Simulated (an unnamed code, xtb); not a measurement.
One start relaxed at several levels (xtb for GFN2-xTB, else the unnamed code in def2-TZVP; the unnamed code runs unrestricted): Al(Et)2, ligands placed rigidly round Al1: bent 150.

```xyz
15

Al    -0.0806    -0.2941    -0.2451
C     -0.0216     1.4969    -1.2093
C      1.0794     1.6442    -2.2708
H      0.0393     2.3503    -0.5182
H     -1.0054     1.6028    -1.7059
H      1.0507     0.8128    -2.9739
H      2.0625     1.6487    -1.8017
H      0.9696     2.5706    -2.8340
C      0.1864    -1.3973     1.4487
C     -1.1870    -1.7449     2.0535
H      0.7871    -0.8712     2.2072
H      0.7333    -2.3314     1.2454
H     -1.7935    -2.2965     1.3320
H     -1.7322    -0.8362     2.3178
H     -1.0878    -2.3546     2.9541
```
Charge 0, spin multiplicity 2.

Bonds are judged by distance (1.2 times the sum of covalent radii, 1.32 for bridging hydrogen, 1.5 where pieces are held stiffly; atoms across a flat four-ring of two O, N, S or halogen bridges, and doubly bridged s-block atoms, are not joined).

The multiplicity alone is fixed; the levels may sit in different spatial states.

| level | first stationary point | lowering from it (kcal/mol) | final structure | point group | Al–C bonds (Å) | C–C bonds (Å) | C–H bonds (Å) | lowest mode (cm⁻¹) | rough cost (core-s, shared machine) |
|---|---|---|---|---|---|---|---|---|---|
| GFN2-xTB | minimum | 0.0 | same bonds, bent, 125° | C1 | 2.035 to 2.037 | 1.536 to 1.538 | 1.089 to 1.103 | 23 | - |
| PBE | minimum | 0.0 | same bonds, bent, 118° | C1 | 1.999 to 2.002 | 1.533 to 1.537 | 1.101 to 1.108 | 22 | 1000 |
| PBE0 | minimum | 0.0 | same bonds, bent, 118° | C1 | [?] | [?] | [?] | 28 | 2000 |

Q: Estimate the withheld PBE0 entries.

A: 
- PBE0, Al–C bonds (Å): 1.983 to 1.985
- PBE0, C–C bonds (Å): 1.525 to 1.529
- PBE0, C–H bonds (Å): 1.093 to 1.100

GFN2-xTB: This xTB method has no spin polarisation; the multiplicity only sets the occupations.
PBE, PBE0: At the end point <S²> = 0.75.
